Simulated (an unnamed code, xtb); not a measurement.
## Isomers of CH5AlNO in order of energy

10 gas-phase structures of CH5AlNO, found in a search over its isomers (lower ones may exist). Each was relaxed with GFN2-xTB; where two conformers were screened, the lower at r2SCAN-D4/def2-SVP is listed:

A. a doublet given by its coordinates
B. `C[O][Al][NH2]`, a doublet
C. `N[CH][AlH][OH]`, a doublet
D. `NC[O][AlH]`, a doublet
E. `C[O][AlH][NH]`, a doublet
F. a doublet given by its coordinates
G. `C[N][AlH][OH]`, a doublet
H. `[CH2][O][AlH][NH2]`, a doublet
I. `N[CH][O][AlH2]`, a doublet
J. `C[NH][Al][OH]`, a doublet

A (Å):

| atom | x (Å) | y (Å) | z (Å) |
| --- | --- | --- | --- |
| C | -1.0490 | 2.4266 | -0.2122 |
| Al | 0.4681 | 2.0818 | -1.6875 |
| N | -0.1669 | 3.4555 | -0.5942 |
| O | 1.9757 | 1.4595 | -1.4962 |
| H | -1.8857 | 2.2996 | -0.8958 |
| H | -1.3225 | 2.3445 | 0.8343 |
| H | 0.2488 | 3.9380 | 0.1938 |
| H | -0.2165 | 1.8628 | -3.0133 |
| H | 2.8341 | 1.0714 | -1.4097 |

Close contacts (Å): C1–Al2 2.14, C1–N3 1.41, Al2–N3 1.87, Al2–O4 1.64, C1–H5 1.09, C1–H6 1.08, Al2–H8 1.51, N3–H7 1.01, O4–H9 0.95.

F (Å):

```yaml
atoms:
  - { symbol: C, position_ang: [-2.6795, 0.4067, 1.2462] }
  - { symbol: Al, position_ang: [-1.4391, -1.4541, -0.8680] }
  - { symbol: N, position_ang: [-2.1372, -0.3546, 0.4475] }
  - { symbol: O, position_ang: [-0.0830, -2.3323, -0.5601] }
  - { symbol: H, position_ang: [-3.4482, 0.0729, 1.9508] }
  - { symbol: H, position_ang: [-2.4317, 1.4708, 1.3108] }
  - { symbol: H, position_ang: [0.6935, -2.8389, -0.3736] }
  - { symbol: H, position_ang: [-2.7074, -2.3462, -1.0546] }
  - { symbol: H, position_ang: [-1.1873, -0.2985, -1.8934] }
```

Close contacts (Å): C1–N3 1.23, Al2–N3 1.85, Al2–O4 1.64, C1–H5 1.09, C1–H6 1.09, Al2–H8 1.56, Al2–H9 1.57, O4–H7 0.95.

Which do you expect lowest at r2SCAN-D4/def2-SVP, and how would the others follow?

Calculated order at r2SCAN-D4/def2-SVP: J (0.0), B (18.2), H (34.4), A (39.9), C (67.8), G (78.1), D (118.2), I (139.8), F (142.5), E (146.6) kJ/mol. Less than 1 kcal/mol parts I and F; F and E, so the order within those pairs means little.

Energies above the lowest of each column, in kJ/mol; the last columns are at B3LYP-D3(BJ)/6-311G** geometries and were run for some of them only (a dash: not run or not comparable):

| structure | GFN2-xTB | HF/STO-3G | r2SCAN-D4/def2-SVP | B3LYP-D3(BJ)/6-311G** | CCSD(T)/def2-SVP + ΔMP2/def2-TZVPP |
| --- | --- | --- | --- | --- | --- |
| J | 0.0 | 137.7 | 0.0 | 0.0 | 0.0 |
| B | 13.1 | 130.6 | 18.2 | 7.3 | 13.1 |
| H | 58.8 | 0.0 | 34.4 | 52.9 | – |
| A | 21.6 | 110.1 | 39.9 | 49.6 | – |
| C | 94.4 | 140.7 | 67.8 | 75.9 | – |
| G | 28.6 | 75.0 | 78.1 | – | – |
| D | 86.0 | 180.6 | 118.2 | – | – |
| I | 70.3 | 107.7 | 139.8 | – | – |
| F | 36.9 | 211.1 | 142.5 | – | – |
| E | 95.9 | 53.0 | 146.6 | – | – |

CCSD(T)/def2-SVP + ΔMP2/def2-TZVPP puts J lowest of those it was run on; HF/STO-3G picks H. Some further structures that were screened fall inside this span and aren't listed. Flexible structures stand in one conformer each, not always the lowest. Frequencies (B3LYP-D3(BJ)/6-311G**) were run for B, J alone. Open shells are spin-unrestricted, some with notable spin contamination. ΔMP2 is the change of the MP2 energy from the smaller to the larger basis.

Over these structures GFN2-xTB departs from r2SCAN-D4/def2-SVP by 33.5 kJ/mol on average once a common shift is removed. The r2SCAN-D4/def2-SVP energy: about 1.9 s on a shared host (unnamed code, xtb 6.7.1 (Pople sets with spherical d functions)).

Hardware for the timed runs behind this: 2 threads of Arm Neoverse V2. The machines were shared with other jobs. The unnamed code was a development build.
